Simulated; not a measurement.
Ligand exchange: C3H9AlO + NaSH → C3H9AlS + NaOH

Species: C3H9AlO `C[CH](C)[AlH][OH]`, singlet; NaSH `[Na][SH]`, singlet; C3H9AlS `C[CH](C)[AlH][SH]`, singlet; NaOH `[OH][Na]`, singlet. The partners trade OH for SH: Al–OH and Na–SH bonds give way to Al–SH and Na–OH.

Shapes, held fixed at every level: PBE0-D4/def2-TZVP. Flexible molecules stand in one conformer, not always the lowest. Programs: an electronic-structure code. The zero-point and thermal change to 298 K, harmonic and unscaled (PBE0-D4/def2-TZVP), is +0.2 kJ/mol.

Question: Estimate ΔH(298 K) of this reaction.

Answer: The highest level, CCSD(T)/def2-TZVPP, gives ΔH(298 K) = +93.5 kJ/mol; the levels span +89.2 to +114.4. The column of differences is taken from that level and isn't an error. No measured value is set beside it here. Correlated rows may include outer-core shells of Na, which these sets cover unevenly.

```csv
level,kind,ΔH(298 K) (kJ/mol),less CCSD(T)/def2-TZVPP
HF/def2-TZVPP,Hartree–Fock,+114.4,+20.9
SPW92/def2-TZVPP,LDA,+89.2,-4.3
wB97M-V/def2-TZVPP,range-separated hybrid,+95.1,+1.6
MP2/def2-TZVPP,perturbation theory,+89.2,-4.3
CCSD(T)/def2-SVP,coupled cluster or CI,+92.0,-1.5
CCSD/def2-TZVPP,coupled cluster or CI,+96.1,+2.6
CCSD(T)/def2-TZVPP,coupled cluster or CI,+93.5,0.0
```

Cost: 20 timed runs behind this (inputs of 3 to 14 atoms) took 0.3 s to 15 min of wall time each (median 4 s), on 2 to 4 threads of various AMD EPYC and Arm Neoverse processors (where recorded). Some hosts were shared, so the times are rough. The program was a development build.
